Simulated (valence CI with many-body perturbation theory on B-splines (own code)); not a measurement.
**Lr LXXII: input, log and results**

Computed by configuration interaction combined with many-body perturbation theory (CI+MBPT): four valence electrons over a frozen Dirac-Fock core [Ar] 3d10, a basis of 11 s, 11 p, 9 d, 7 f, 5 g, 2 h, 1 i functions for each j, with the one-electron correlation potential Σ1 (screened to all orders), the two-electron term Σ2, the three-electron term Σ3, Breit, model QED; selected single and double excitations, second order for the rest (own B-spline code, finite nucleus).

Command, and the settings that its task file holds:

```sh
python run_cv.py task.json out
```

```
atom Lr  Z=103  mass_number=266  rms_radius_fm=5.9465
core [Ar] 3d10
valence 4s2 4p2
avg = 1
basis = L
breit = 1
cap = 40000
capref = 1200
cscale = 1
de = 0.0
dress = 0
eps = 2e-08
h = 0.27
hh = 1
l2 = 3
lcore = 6
maxit = 60
n2 = 5
natural = 1
nlev = 60
nno = [7, 7, 6, 5, 4, 2, 1]
nroot = 26
nsp = [4, 4, 3, 2, 1, 0, 0]
pt2 = 1
qed = 1
rpa = 1
s1 = 1
s2 = 1
s3 = 1
screen = 1
tol = 2e-05
```

It took 3.2 min on 1 thread of Arm Neoverse V2, on a shared host.

Log. The first blocks belong to the next ion, which gives the ionisation energy. Fields: 2J, parity (1 odd), roots, reference size, generating configurations, candidates as configurations/state functions, variational space P, stored matrix elements, Davidson steps; e2 is the range of second-order energies in hartree. The first line gives the box (bohr), its intervals, the orbitals and the steps of their self-consistent field. Window is the range of levels sought, series limit the energy at which the first omitted orbital would enter, core excitation an estimate of the first excitation out of the core, left out the lowest levels not solved, and shifts from estimates the range by which levels moved from their first estimate, all in cm⁻¹.

```
rmax 2.1 intervals 55 orbitals 81 references ['4s2 4p2', '4s2 4p 4d', '4s 4p3', '4s2 4p 4f', '4s2 4d2'] scf 3 t 1.4
2J=1 par=1 roots 2 ref 23 generators 3 cand 4046/5980 P 1692/2524 nnz 1.2e+06 it 5
2J=1 par=1 roots 2 ref 23 generators 7 cand 4815/7456 P 2164/3259 nnz 1.9e+06 it 4
   second order: generators 9 cand 4343/6721 e2 -0.00001 -0.00000
reference levels 694, estimated 324, window 13965150 1/cm; series limit 31319245, core excitation 28241515
2J=0 par=0 roots 8 ref 34 generators 13 cand 22628/41452 P 5129/7999 nnz 4.2e+06 it 6
2J=0 par=0 roots 8 ref 34 generators 25 cand 26130/52709 P 9547/16097 nnz 1.5e+07 it 5
   second order: generators 30 cand 22970/47897 e2 -0.00004 -0.00000
2J=2 par=0 roots 10 ref 70 generators 11 cand 26090/124180 P 2491/7998 nnz 5.9e+06 it 7
2J=2 par=0 roots 10 ref 70 generators 24 cand 32993/170100 P 9331/36692 nnz 9.1e+07 it 8
   second order: generators 30 cand 26153/141406 e2 -0.00012 -0.00002
2J=4 par=0 roots 16 ref 106 generators 20 cand 32247/205987 P 2464/7994 nnz 5.9e+06 it 8
2J=4 par=0 roots 16 ref 106 generators 38 cand 35155/242827 P 9242/40000 nnz 9.6e+07 it 8
   second order: generators 44 cand 35351/273647 e2 -0.00073 -0.00010
2J=4 par=1 roots 10 ref 57 generators 13 cand 23688/132356 P 2376/7993 nnz 6e+06 it 6
2J=4 par=1 roots 10 ref 57 generators 30 cand 33700/227762 P 9474/39996 nnz 9.8e+07 it 7
   second order: generators 39 cand 32167/239622 e2 -0.00015 -0.00004
2J=2 par=1 roots 8 ref 44 generators 14 cand 26161/116205 P 2893/7998 nnz 5.7e+06 it 5
2J=2 par=1 roots 8 ref 44 generators 27 cand 31325/153662 P 9280/31293 nnz 6.4e+07 it 5
   second order: generators 34 cand 26419/137782 e2 -0.00009 -0.00002
2J=6 par=1 roots 8 ref 53 generators 13 cand 29735/201580 P 2568/7994 nnz 5.4e+06 it 5
2J=6 par=1 roots 8 ref 53 generators 28 cand 33865/259083 P 9286/39990 nnz 9.1e+07 it 5
   second order: generators 42 cand 38116/331940 e2 -0.00022 -0.00012
2J=6 par=0 roots 12 ref 96 generators 11 cand 26822/179151 P 2091/7999 nnz 6.2e+06 it 9
2J=6 par=0 roots 12 ref 96 generators 26 cand 34150/269804 P 7860/40000 nnz 9.9e+07 it 10
   second order: generators 35 cand 38019/329418 e2 -0.00047 -0.00022
2J=8 par=0 roots 6 ref 82 generators 10 cand 27424/184521 P 2334/7999 nnz 6e+06 it 5
2J=8 par=0 roots 6 ref 82 generators 20 cand 31647/262481 P 8075/39994 nnz 1e+08 it 7
   second order: generators 31 cand 31365/272808 e2 -0.00031 -0.00009
2J=0 par=1 roots 4 ref 16 generators 8 cand 18822/32275 P 5038/7999 nnz 5.1e+06 it 5
2J=0 par=1 roots 4 ref 16 generators 13 cand 19648/38121 P 6877/11038 nnz 8.6e+06 it 5
   second order: generators 20 cand 21517/41387 e2 -0.00004 -0.00001
2J=8 par=1 roots 3 ref 37 generators 7 cand 24619/168211 P 2046/7999 nnz 6.2e+06 it 5
2J=8 par=1 roots 3 ref 37 generators 11 cand 28854/203017 P 6615/30628 nnz 7.1e+07 it 5
   second order: generators 23 cand 31350/260183 e2 -0.00021 -0.00006
2J=10 par=0 roots 2 ref 47 generators 3 cand 13224/82097 P 2172/7989 nnz 6.9e+06 it 5
2J=10 par=0 roots 2 ref 47 generators 8 cand 21047/158910 P 5178/24548 nnz 5.7e+07 it 5
   second order: generators 16 cand 27484/217966 e2 -0.00010 -0.00008
left out: unestimated 17659629, estimated 14822037, shifts from estimates -13 to 91
operators 2.2
```

The Davidson iterations converged.

The last digits are not significant, and no measured levels were compared; by estimate large intervals hold to a few tenths of a per cent, small ones and those within an open d or f shell to about a per cent.

| Quantity | Value |
| --- | --- |
| Valence energy | -905.3311 hartree |
| Ionisation energy | 5925.8 eV (NIST: 5920 ± 60 eV (theoretical)) |
| Reference configurations for the orbitals | 4s2 4p2, 4s2 4p 4d, 4s 4p3, 4s2 4p 4f, 4s2 4d2 |
| Radial orbitals | 81 |
| Box radius | 2.074 bohr |
| Largest variational space | 40000 |
| Lowest levels | (4s^2 4p1/2^2) J=0 0.000, (4s^2 4p1/2 4p3/2) J=1 42.479, (4s^2 4p1/2 4p3/2) J=2 42.953, (4s 4p1/2^2 4p3/2) J=2 55.882, (4s 4p1/2^2 4p3/2) J=1 57.525, (4s^2 4p1/2 4d3/2) J=2 61.549, (4s^2 4p1/2 4d3/2) J=1 63.860, (4s^2 4p1/2 4d5/2) J=2 71.003, (4s^2 4p1/2 4d5/2) J=3 71.152, (4s 4p1/2^2 4d3/2) J=1 75.102, (4s 4p1/2^2 4d3/2) J=2 75.594, (4s 4p1/2^2 4d5/2) J=3 84.244, (4s 4p1/2^2 4d5/2) J=2 85.193, (4s^2 4p3/2^2) J=2 85.820 Ry |

Levels are named by their leading jj configuration (3d3/2^4 stands for four electrons in 3d with j = 3/2), which in mixed levels can hold well under half, so a name can repeat and another be missing.
